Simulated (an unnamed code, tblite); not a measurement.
Cost and result up the ladder for AlMe2Cl (C₂H₆AlCl) (10 atoms). Charge 0, multiplicity 1. Geometry: PBE-D4/def2-SVP.

```xyz
10

Al    0.444    0.453    0.044
C    -0.160   -0.391    1.703
H     0.088   -1.474    1.703
H    -1.265   -0.321    1.804
H     0.298    0.063    2.604
C    -0.220   -0.001   -1.741
H    -1.295    0.267   -1.835
H    -0.152   -1.095   -1.925
H     0.332    0.522   -2.547
Cl    1.931    1.978    0.190
```

The unnamed code on 4 threads of Arm Neoverse V1 on a shared host; xTB runs through tblite. Times are rough, summed over both states, and most runs start from the orbitals of an earlier one. PBE0-D4/def2-TZVP serves as the yardstick here, not as an exact answer. The other state is a doublet.

The xTB rows come from tblite.

Raw xTB energies of ions are shifted by several eV.

```
                            level  functions  wall time  vertical IE (eV)  difference from PBE0-D4/def2-TZVP (eV)
                         GFN2-xTB         32          -             13.35                                    3.47
                         GFN1-xTB         38          -             14.21                                    4.33
                 PBE-D4/def2-TZVP        172        4 s              9.51                                   -0.37
                PBE0-D4/def2-TZVP        172        6 s              9.88                                    0.00
r2SCAN-D4/def2-TZVP (with forces)        172      9.9 s              9.67                                   -0.21
```
